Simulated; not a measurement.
The numbers below are computed, except where a source is named.
Ionisation of U, [Rn] 5f3 6d1 7s2, to U+, [Rn] 5f3 7s2, under several functionals. Dirac Kohn-Sham, spin-unpolarised, spherical densities, point nucleus; open shells fill j = l - 1/2 first; a radial shooting solver on a logarithmic mesh with Libxc functionals.

| functional | E(U) (hartree) | Exc (hartree) | IE (eV) | -e(HOMO) (eV) | <r> HOMO (bohr) | IE error (eV) |
|---|---|---|---|---|---|---|
| LDA (Slater exchange, VWN5 correlation) | -28068.8679 | -464.5151 | 5.845 | 2.670 | 3.176 | -0.349 |
| exchange-only B88 | -28079.2273 | -474.9461 | 4.853 | 1.797 | 3.303 | -1.341 |
| PBE | -28082.9349 | -478.6958 | 5.659 | 2.517 | 3.194 | -0.535 |
| revPBE | -28083.4581 | -479.2239 | 5.606 | 2.472 | 3.197 | -0.588 |
| LDA (Slater exchange, Perdew-Zunger correlation) | -28068.8437 | -464.4906 | 5.849 | 2.675 | 3.176 | -0.345 |
| PBEsol | -28076.0312 | -471.7316 | 5.697 | 2.543 | 3.183 | -0.497 |

NIST Atomic Spectra Database: 6.194 eV (measured). Closest: LDA (Slater exchange, Perdew-Zunger correlation). The Delta-SCF values span 1.00 eV, the total energies 14.61 hartree. The highest occupied level is 6d3/2. Spin polarisation and multiplet splitting are left out, so open shells lie too high by an amount that depends on their filling.

Beside tabulated values, note that spin-unpolarised runs miss the spin-polarisation part of the exchange energy of open shells.

Timing: 12 timed runs behind this needed 0.2 to 0.22 s of wall time each (median 0.21 s), on one thread (processor not recorded).
